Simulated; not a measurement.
Consider the ligand exchange at the Si–Br bond: `C[SiH](F)Br` + `BO` → `BO[SiH](C)F` + HBr.

Gas-phase electronic energies from the program, PBE0-D4/def2-TZVP geometries. CCSD(T)/CBS adds triple-zeta CCSD(T) − MP2 to the extrapolated MP2 energy (def2 sets, frozen cores). This one scheme is used for every species. DFT in def2-TZVPP. For Br outer-core shells are correlated without core-valence functions, which leaves a few kJ/mol of doubt a bond. Scalar relativity is left out up to krypton. Each species was taken in one conformer, which may not be the lowest.

| level | ΔE (kJ/mol) |
| --- | --- |
| r2SCAN-D4 | -0.2 |
| PBE | 8.9 |
| MP2/def2-TZVPP | -2.2 |
| HF/CBS(def2) | -17.0 |

Task: What does CCSD(T)/CBS give? (Estimate.)

Result: the program gave: -2.6 kJ/mol. The listed levels differ from it by 2.4, 11.5, 0.4, -14.4 kJ/mol.

Largest T1 diagnostic among the species: 0.014.

From PBE to PBE0 (25 % exact exchange), in def2-TZVPP and without D4, ΔE moves by −3.3 kJ/mol. In def2-TZVPP, CCSD(T) changes the Hartree–Fock value by +7.6 kJ/mol (the triples alone add +2.0 kJ/mol) and MP2 changes it by +12.7 kJ/mol.

CCSD(T)/CBS has its own doubt, a few kJ/mol and more with outer-core shells, so smaller differences from it don't rank the levels.

Wall-clock times of runs on species here (2 to 11 atoms): PBE0-D4/def2-TZVPP single point (4 runs), 0.5 to 2.6 s each; CCSD(T)/def2-TZVPP single point (4 runs), 0.89 s to 2.3 min each. They ran on 2 to 4 threads of various AMD EPYC, Arm Neoverse and Intel Xeon processors (where recorded). Some hosts were shared, and the program was a development build.
